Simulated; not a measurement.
Mulliken charges of C₃H₅AlO, SMILES `C[C]1=[C](O)[AlH]1` from ωB97M-V/def2-TZVPP (PBE0-D4/def2-TZVP geometry).

```json
{"atom": "C1", "x (Å)": "-0.935", "y (Å)": "-0.864", "z (Å)": "-0.631", "charge (e)": "-0.291"}
{"atom": "C2", "x (Å)": "0.148", "y (Å)": "0.118", "z (Å)": "-0.348", "charge (e)": "-0.124"}
{"atom": "C3", "x (Å)": "0.638", "y (Å)": "0.575", "z (Å)": "0.854", "charge (e)": "-0.022"}
{"atom": "O4", "x (Å)": "0.282", "y (Å)": "0.269", "z (Å)": "2.110", "charge (e)": "-0.281"}
{"atom": "Al5", "x (Å)": "1.517", "y (Å)": "1.351", "z (Å)": "-0.579", "charge (e)": "0.306"}
{"atom": "H6", "x (Å)": "-1.439", "y (Å)": "-1.239", "z (Å)": "0.269", "charge (e)": "0.068"}
{"atom": "H7", "x (Å)": "-0.541", "y (Å)": "-1.732", "z (Å)": "-1.168", "charge (e)": "0.115"}
{"atom": "H8", "x (Å)": "-1.703", "y (Å)": "-0.423", "z (Å)": "-1.272", "charge (e)": "0.113"}
{"atom": "H9", "x (Å)": "-0.435", "y (Å)": "-0.380", "z (Å)": "2.094", "charge (e)": "0.175"}
{"atom": "H10", "x (Å)": "2.550", "y (Å)": "2.274", "z (Å)": "-1.326", "charge (e)": "-0.059"}
```

Question: By hand: the dipole of these point charges (1 e Å = 4.8032 D).

Answer: Σ q r = (0.046, 0.030, -0.377) e Å, of length 0.381 e Å = 1.83 D.

Question: How does the dipole of the full density compare? (An estimate is asked.)

Answer: The calculation gave: (-0.113, -0.107, -0.242) e Å, 1.38 D; the point charges give 1.33 times that, at 41° from its direction.

Point charges leave out the atoms' own dipoles, such as those of lone pairs, and Mulliken's split depends on the basis, so the two needn't agree.

Wall-clock times of runs on this molecule (10 atoms): PBE0-D4/def2-TZVPP single point, 4.8 s; B97M-V/def2-TZVPP single point, 16 s; wB97M-V/def2-TZVPP single point, 20 s; PBE0-D4/def2-TZVP relaxation, 2.2 min; PBE0-D4/def2-TZVP vibrational analysis, 4.2 min. They ran on 2 threads of Arm Neoverse V1. The hosts were shared with other jobs. The program was a development build.
